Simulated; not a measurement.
Values are calculated unless marked as measured or tabulated.
All-electron atom: Hs+ in [Rn] 5f14 6d5.5 7s1.5 (fractional occupations, a model configuration). Code: a radial shooting solver on a logarithmic mesh with Libxc functionals. Model: scalar-relativistic Kohn-Sham, PBEsol, spin-polarised, spherical densities, finite nucleus; open shells are filled with parallel spins first (spin-orbit coupling, left out, can overturn this in heavy ions); Fermi nuclear charge, rms radius 5.97 fm (estimated from 0.836 A^(1/3) + 0.57 fm).

Normalised radial functions P(r) = r R(r), r in bohr:

r	6p down	6d down
0.0007404	0.0031	0.0000
0.001012	0.0050	0.0000
0.001382	0.0081	0.0000
0.001888	0.0129	0.0001
0.002579	0.0205	0.0002
0.003524	0.0324	0.0005
0.004814	0.0502	0.0012
0.006576	0.0762	0.0026
0.008984	0.1114	0.0056
0.01227	0.1543	0.0118
0.01677	0.1962	0.0241
0.02291	0.2167	0.0465
0.0313	0.1827	0.0831
0.04275	0.0631	0.1324
0.05841	-0.1289	0.1770
0.0798	-0.2825	0.1745
0.109	-0.2147	0.0743
0.1489	0.1215	-0.1143
0.2035	0.3988	-0.2492
0.278	0.1615	-0.1364
0.3797	-0.4211	0.1924
0.5188	-0.5047	0.3746
0.7087	0.2105	0.1194
0.9682	0.9409	-0.3878
1.323	1.0013	-0.7405
1.807	0.5866	-0.7599
2.469	0.2068	-0.5577
3.373	0.0419	-0.3090
4.608	0.0042	-0.1243
6.295	0.0002	-0.0331
8.6	0.0000	-0.0049

6p down: eigenvalue -54.896 eV, 4 radial nodes at r = 0.0478, 0.135, 0.304, 0.658 bohr, <r> = 1.28 bohr, 90 % of the charge inside 1.84 bohr. 6d down: eigenvalue -11.807 eV, 3 radial nodes at r = 0.124, 0.320, 0.766 bohr, <r> = 2.00 bohr, 90 % of the charge inside 3.08 bohr.

The calculation behind this took 0.4 s of wall time on one thread (processor not recorded).
